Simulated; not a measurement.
Stretching the C2–H3 bond in CH5GeN (SMILES [CH3][Ge][NH2]) (multiplicity 1 held, fragments rigid). Energies count from the point at 1.091 Å.
Geometry at that point (charge 0, multiplicity 1):
```xyz
8

Ge    -0.2170    -0.0101     0.4452
C      0.7303     1.3957    -0.6510
H      0.3907     2.3968    -0.3807
H      0.5942     1.2501    -1.7247
H      1.8012     1.3407    -0.4297
N     -0.0364    -1.3548    -0.7861
H      0.4026    -1.2654    -1.6915
H     -0.3701    -2.2905    -0.6131
```

Restricted levels (R-, RO-) in cc, def2 and unpolarised 6-31G sets keep to the state of the molecule at rest. Active spaces are followed from a long bond inwards. Levels need not reach the same state.

Frozen-core correlation. Filled d and f shells under p-block atoms count as core.

Run with Gaussian orbitals.

R-PBE/cc-pVTZ gives 577.4 kJ/mol for the energy at R = 3.492 Å.

Question: How do the other levels lie against it? Give each less PBE: R-r2SCAN/cc-pVTZ, R-B3LYP/cc-pVTZ, R-wB97X-V/cc-pVTZ, R-MP2/cc-pVTZ, R-CCSD(T)/cc-pVTZ, SC-NEVPT2 on CASSCF(2,2)/cc-pVTZ, FIC-MRCISD+Q on CASSCF(2,2)/cc-pVTZ.

Answer: R-r2SCAN/cc-pVTZ 35.1; R-B3LYP/cc-pVTZ 38.5; R-wB97X-V/cc-pVTZ 133.5; R-MP2/cc-pVTZ 63.8; R-CCSD(T)/cc-pVTZ -162.0; SC-NEVPT2 on CASSCF(2,2)/cc-pVTZ -106.7; FIC-MRCISD+Q on CASSCF(2,2)/cc-pVTZ -102.8 kJ/mol. 4 of 7 lie above PBE; the widest gap is to R-CCSD(T)/cc-pVTZ. That value, well below both multireference levels, is a failure of the method and not the bond's true energy: on a closed-shell reference the triples correction overshoots as the bond breaks, which makes the CCSD(T) curve turn over.

Doubts at one or more of the structures used: a restricted determinant that unrestricted orbitals would lower (R-PBE/cc-pVTZ, R-r2SCAN/cc-pVTZ, R-B3LYP/cc-pVTZ, R-wB97X-V/cc-pVTZ, R-MP2/cc-pVTZ, R-CCSD(T)/cc-pVTZ); other coupled-cluster roots lie near (R-CCSD(T)/cc-pVTZ); T1 above 0.05 (R-CCSD(T)/cc-pVTZ).
